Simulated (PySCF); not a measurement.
15N chemical shifts

PySCF calculation with GIAO PBE0/pcSseg-1 shieldings and coordinates at the GFN2-xTB level; no solvent, one averaged value for each set of equivalent atoms, one computed conformer, non-relativistic.

Shieldings were converted by a linear fit to measured shifts: 15N: δ = -148.07 − 0.921σ (rms 6.3 ppm, 71 shifts vs CH3NO2, solution or neat liquid). A few per cent of atoms miss by over 2 rms, more outside the fitted compound classes.

Task: Give the 15N shifts of `C=Cn1nnc2cccc(C)c21`, `Cc1cn(-c2ccccc2)nn1`, `Fc1cncc2occc12`.

Result: 
```tsv
compound	environment	δ (ppm)
[CH2:1]=[CH:2][n:3]1[n:4][n:5][c:6]2[cH:7][cH:8][cH:9][c:10]([CH3:11])[c:12]12	N4: pyridine-type nitrogen of an azole	-19.4
[CH2:1]=[CH:2][n:3]1[n:4][n:5][c:6]2[cH:7][cH:8][cH:9][c:10]([CH3:11])[c:12]12	N5: pyridine-type nitrogen of an azole	-41.2
[CH2:1]=[CH:2][n:3]1[n:4][n:5][c:6]2[cH:7][cH:8][cH:9][c:10]([CH3:11])[c:12]12	N3: pyrrole-type ring nitrogen	-153.5
[CH3:1][c:2]1[cH:3][n:4](-[c:5]2[cH:6][cH:7][cH:8][cH:9][cH:10]2)[n:11][n:12]1	N11: pyridine-type nitrogen of an azole	-33.8
[CH3:1][c:2]1[cH:3][n:4](-[c:5]2[cH:6][cH:7][cH:8][cH:9][cH:10]2)[n:11][n:12]1	N12: pyridine-type nitrogen of an azole	-35.0
[CH3:1][c:2]1[cH:3][n:4](-[c:5]2[cH:6][cH:7][cH:8][cH:9][cH:10]2)[n:11][n:12]1	N4: pyrrole-type ring nitrogen	-135.0
Fc1cncc2occc12	pyridine-type ring nitrogen	-74.3
```

Task: Order these by 15N shift, lowest first.
A. FC(F)(F)CN1[SiH2]CC[SiH2]1
B. N#C[Si@H]([SiH3])OCC[SiH3]
C. C[SiH2][Si@H]([SiH3])N[SiH3]
D. CN1CCC(C=O)=C1F
E. NC[C@@H]1[SiH2][SiH2][SiH2]C1=O

Result: C (-403.4 ppm, nitrogen bonded to 2 Si, H), A (-382.2 ppm, nitrogen bonded to C, 2 Si, in a 5-membered ring), E (-347.7 ppm, amine nitrogen), D (-305.8 ppm, enamine nitrogen), B (-58.4 ppm, nitrile nitrogen).

Timing: 8 timed runs behind this (PBE0/pcSseg-1 NMR shielding; inputs of 14 to 21 atoms) took 23 s to 3.2 min of wall time each (median 53 s), on one thread of various AMD EPYC, Arm Neoverse and Intel Xeon processors (where recorded). Some hosts were shared, so the times are rough.
